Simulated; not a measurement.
Reaction (cleavage of the Ga–Ge bond): `[Cl][GaH][GeH3]` + CH₃SH → `C[S][GaH][Cl]` + GeH₄

Calculated with an electronic-structure code (gas phase, PBE0-D4/def2-TZVP geometries, no zero-point term in ΔE). CCSD(T)/CBS is the MP2 limit (def2-TZVPP, def2-QZVPP) plus CCSD(T) − MP2 in def2-TZVPP, frozen cores. This one scheme is used for every species. DFT in def2-TZVPP. B3LYP here is the variant with VWN-RPA as its local correlation; programs differ in this. For Ga, Ge outer-core shells are correlated without core-valence functions, which leaves a few kJ/mol of doubt a bond. Scalar relativity is left out up to krypton. Each species was taken in one conformer, which may not be the lowest.

```csv
level,ΔE (eV)
BLYP,-0.49
B3LYP,-0.51
```

**Question.** What does CCSD(T)/CBS give? (Estimate.)

**Answer.** Computed: -0.59 eV. The listed levels differ from it by 0.10, 0.08 eV.

Largest T1 diagnostic among the species: 0.012.

At CCSD(T), def2-SVP lies −0.07 eV from the extrapolated value and def2-TZVPP +0.01 eV. The D4 term adds −0.06 eV with B3LYP and −0.03 eV with PBE0; it sums over pairs of atoms, weighted by their polarisabilities, and B3LYP, whose exchange is more repulsive, gets the larger term. Leaving LDA and LC-ωPBE aside and taking each functional with its dispersion term where it has one, the values, not all of them listed here, spread over 0.12 eV, from B97M-V to PBE-D4. LDA lies −0.08 eV from PBE without D4.

CCSD(T)/CBS has its own doubt, a few kJ/mol and more with outer-core shells, so smaller differences from it don't rank the levels.

Wall-clock times of runs on species here (5 to 8 atoms): PBE0-D4/def2-TZVPP single point (4 runs), 0.35 to 3.2 s each on 2 to 4 threads; CCSD(T)/def2-SVP single point (4 runs), 0.2 to 4.4 s each on 2 to 4 threads; MP2/def2-QZVPP single point (2 runs), 9 to 20 s each on 4 threads; PBE0-D4/def2-TZVP vibrational analysis (4 runs), 7.5 s to 2.1 min each on 2 to 4 threads. The processor was Intel Xeon 6975P-C (where recorded). Some hosts were shared, so the times are rough. The program was a development build.
